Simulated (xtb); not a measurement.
C3H2F6O, SMILES OC(C(F)(F)F)C(F)(F)F. All values are semi-empirical tight-binding results from xtb (GFN2-xTB unless named), good for trends rather than for accurate numbers. Geometry: GFN2-xTB. One conformer was computed; it need not be the lowest.

Optimised geometry:

```xyz
12

O     -0.0668     1.8683    -0.2113
C     -0.0398     0.5294    -0.5694
C      1.2860    -0.0499    -0.0382
F      2.3184     0.4859    -0.6877
F      1.4613     0.1742     1.2562
F      1.3453    -1.3715    -0.2332
C     -1.2491    -0.2428     0.0048
F     -1.3812    -1.4456    -0.5532
F     -2.3695     0.4451    -0.2759
F     -1.2077    -0.4020     1.3213
H     -0.8986     2.2843    -0.4773
H     -0.0490     0.3737    -1.6631
```

Computed properties:
| Quantity | Result |
|---|---|
| orbital gap | 11.62 eV |
| dipole moment | 3.40 D |
| zero-point energy | 36.0 kcal/mol |
| G − E(el) at 298.15 K (modified RRHO) | 13.8 kcal/mol |
| static polarisability (D4 model) | 52.6 bohr³ |
| solvation energy, GFN2-xTB/ALPB(water) | -5.4 kcal/mol |
| solvation energy, GFN2-xTB/ALPB(octanol) | -4.4 kcal/mol |

Computed IR lines (harmonic; lines under 4 % of the strongest left out, lines within 3 cm⁻¹ merged):
ν (cm⁻¹): 267 (w), 301 (m), 333 (w), 462 (w), 609 (w), 666 (w), 818 (w), 863 (w), 1039 (s), 1076 (w), 1107 (s), 1118 (vs), 1136 (m), 1149 (s), 1198 (s), 1213 (w), 1271 (w), 1321 (m), 3485 (w) (against the strongest line: vs over 80 %, s over 45 %, m over 15 %, w over 4 %, vw less)

### Question
Give the atomic charges and the Wiberg bond orders between heavy atoms. (The exact figures need the calculation; the answer reports its results.)

### Answer
charges (e) O1 -0.40, C2 0.09, C3 0.49, F4 -0.18, F5 -0.17, F6 -0.19, C7 0.48, F8 -0.18, F9 -0.20, F10 -0.17, H11 0.34, H12 0.08. Bond orders O1–C2 1.04, C2–C3 0.93, C3–F4 0.97, C3–F5 0.98, C3–F6 0.96, C2–C7 0.92, C7–F8 0.97, C7–F9 0.95, C7–F10 0.98.
